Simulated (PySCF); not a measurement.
**U⁵⁹⁺: ionisation energy**

U⁵⁹⁺ [Ar] 3d10 4s2 4p3 (4S) → U⁶⁰⁺ [Ar] 3d10 4s2 4p2 (3P), as a difference of total energies. Computed with PySCF 2.14 in an uncontracted even-tempered set (18 s from 9.2 bohr⁻², ratio 2.5; 14 p from 12 bohr⁻², ratio 2.5; 7 d from 21 bohr⁻², ratio 2.5; 4 f from 56 bohr⁻², ratio 2.7; 4 g from 84 bohr⁻², ratio 2.7), with scalar relativity by spin-free X2C-1e. Correlated levels: outer shells: [Ne] frozen; virtual orbitals above 40 to 60 times the deepest correlated orbital energy dropped. The calculations carry no spin-orbit coupling.

```tsv
method	ionisation energy (eV)
UHF	3928.2
LDA	3929.4
PBE	3928.8
PBE0	3929.0
r2SCAN	3930.0
B3LYP	3929.6
BP86	3929.1
MP2 (outer shells)	3929.5
SCS-MP2 (outer shells)	3929.1
```

Spin-orbit coupling is strong in these open shells (close to jj coupling). The scalar numbers leave it out and a first-order estimate fails, so it can dominate the gap to the real levels.

Breit and QED terms and the two-electron picture change are absent.

For comparison: 3827 ± 7 eV (theoretical estimate listed by NIST; NIST Atomic Spectra Database, ionization energies).
